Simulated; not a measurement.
Reactions of `CCOCCF`.

Isolated molecules relaxed with PBE0-D4/def2-TZVP; ΔE leaves out vibrations. CCSD(T)/CBS adds triple-zeta CCSD(T) − MP2 to the extrapolated MP2 energy (def2 sets, frozen cores). This one scheme is used for every species. DFT in def2-TZVPP. For Ge outer-core shells are correlated without core-valence functions, which leaves a few kJ/mol of doubt a bond. Scalar relativity is left out up to krypton. One conformer a species, not always the lowest.

```tsv
reaction	CCSD(T)/CBS(def2) (kJ/mol)
`CCOCCF` + H₂ → `CCOC` + `CF`	-40
`CCOCCF` + `[NH2][GeH2][OH]` → `[OH][GeH2][NH]CF` + `CCOC`	?
`CCOCCF` + `N=CO` → `O/C=N/CF` + `CCOC`	13
`CCOCCF` + `[BH2][AlH][OH]` → `[BH2][AlH][O]C` + `COCCF`	?
`CCOCCF` + HCl → `FCCCl` + `CCO`	-9
`CCOCCF` + `F[SiH]1CO1` → `C[C@H]1O[Si@H]1F` + `COCCF`	0
```

Problem. Fill in the missing values. (Estimate.)

Solution. The program gave: `CCOCCF` + `[NH2][GeH2][OH]` → `[OH][GeH2][NH]CF` + `CCOC`: -2.0 kJ/mol; `CCOCCF` + `[BH2][AlH][OH]` → `[BH2][AlH][O]C` + `COCCF`: +78.5 kJ/mol.

Largest T1 diagnostic: 0.014, for `N=CO`.

Wall times of runs on species here: PBE0-D4/def2-TZVP vibrational analysis (14 runs), 0.15 s to 5.2 min each. They ran on 2 to 8 threads of Arm Neoverse V1 or Arm Neoverse V2 (where recorded). Some shared hosts; development build.
